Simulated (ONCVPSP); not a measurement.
**Plane-wave convergence, ONCV potential for Fr (Z = 87)**

```json
{
 "Element": "Fr (Z = 87)",
 "Generator": "ONCVPSP 4.0.1",
 "Type": "optimised norm-conserving Vanderbilt (ONCV)",
 "Functional": "LDA (Perdew-Zunger)",
 "Relativity": "scalar-relativistic",
 "Frozen core": "[Xe] 4f14 5d10",
 "Valence charge": "9",
 "Reference configuration": "6s2 6p6 7s1",
 "Partial waves": "6s+7s: rc 2.65 bohr, ncon 4, nbas 8, qcut 4.9 1/bohr, 2 projectors; 6p: rc 2.95 bohr, ncon 3, nbas 6, qcut 5.7 1/bohr, 1 projector; d scattering state at 0.28 Ha: rc 2.90 bohr, ncon 4, nbas 8, qcut 3 1/bohr, 1 projector",
 "Local potential": "polynomial inside 2.30 bohr (lpopt 5, dvloc0 8 Ha)",
 "Core correction": "Teter function fitted to the true core (icmod 2), fcfact 0.7"
}
```

In the d channel the program set the typed energies aside and used 0.050 Ha.

Question: For each optimised wave give the share of its norm inside rc, the residual kinetic energy above qcut (Ha) and the cutoffs (Ha) for errors of 10, 1, 0.1 and 0.01 mHa per electron.

Answer:

```
         wave  norm inside rc  residual KE  10 mHa  1 mHa  0.1 mHa  0.01 mHa
           6s           0.928      5.2e-07     5.7    7.8      9.3      10.7
           7s           0.045      3.6e-07     3.5    6.6      8.6      10.3
           6p           0.828      2.6e-08     2.9    7.2      9.3      10.8
d projector 1           0.309      1.8e-05     1.9    2.8      3.7       8.7
```

The occupied waves need 7.8 Ha and 9.3 Ha for 1 and 0.1 mHa.

Run time: the ONCVPSP run behind this took 5.5 s (wall time) on one thread (processor not recorded).
